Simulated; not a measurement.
The numbers below are computed, except where a source is named.
Q: These are the eigenvalues of the occupied orbitals of an atom or ion with whole-number occupations (hartree). Code: a radial shooting solver on a logarithmic mesh with Libxc functionals. Model: scalar-relativistic Kohn-Sham, PBE, spin-polarised, spherical densities, point nucleus.

orbital  eigenvalue
1s up     -3626.041
1s down   -3626.038
2s up     -660.7763
2s down   -660.7749
2p up     -560.1330
2p down   -560.1313
3s up     -162.5165
3s down   -162.5148
3p up     -134.0718
3p down   -134.0700
3d up     -106.8901
3d down   -106.8885
4s up     -39.21006
4s down   -39.20733
4p up     -29.90125
4p down   -29.89826
4d up     -19.69579
4d down   -19.69240
4f up      -8.57316
4f down    -8.56948
5s up      -8.01870
5s down    -8.01170
5p up      -5.30279
5p down    -5.29467
5d up      -2.30355
5d down    -2.28608
6s up      -1.36449
6p up      -0.78427
6p down    -0.73005
7p up      -0.19892

Which element is it, and in what charge state? The configuration may be excited. Open shells, if any, are filled with parallel spins first.

A: Z = 86, radon, charge +1: Rn+ in [Xe] 4f14 5d10 6s1 6p5 7p1. The list shows which subshells hold electrons but not how many an open one holds; the 1s level, -3626 hartree, gives Z - s = 85.2 by -(Z - s)^2/2, which with screening and relativity narrows Z to a few neighbours, and the depths of the outer levels then fix element, charge and occupations together.

Cost: the run behind this took 0.42 s of wall time on one thread (processor not recorded).
